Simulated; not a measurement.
A geometry optimisation was started from the structure below. [BH3N]− (intended: bonds B1–N2, B1–H3, B1–H4, N2–H5), flat 2D drawing taken as the geometry.

```xyz
5

B     -0.4344    -0.0380     0.0000
N      0.7350     0.6371     0.0000
H     -1.4935     0.5734     0.0000
H     -0.4344    -1.2945     0.0000
H      1.6273     0.1220     0.0000
```
Charge -1, spin multiplicity 1.

**Question.** Where does a relaxation with PBE/def2-TZVPD, restricted as run take it?

**Answer.** After 7 energy evaluations the energy has fallen by 1.93 kcal/mol and the intended bonds are there. The end point (Cs): minimum.

Final geometry:
Bonds (Å): B1–N2 1.380, B1–H3 1.242, B1–H4 1.253, N2–H5 1.031; angles (°): N2–B1–H3 120.5, N2–B1–H4 125.4, H3–B1–H4 114.1, B1–N2–H5 110.5.

Bonds are judged by distance (1.2 times the sum of covalent radii, 1.32 for bridging hydrogen, 1.5 where pieces are held stiffly; atoms across a flat four-ring of two O, N, S or halogen bridges, and doubly bridged s-block atoms, are not joined).
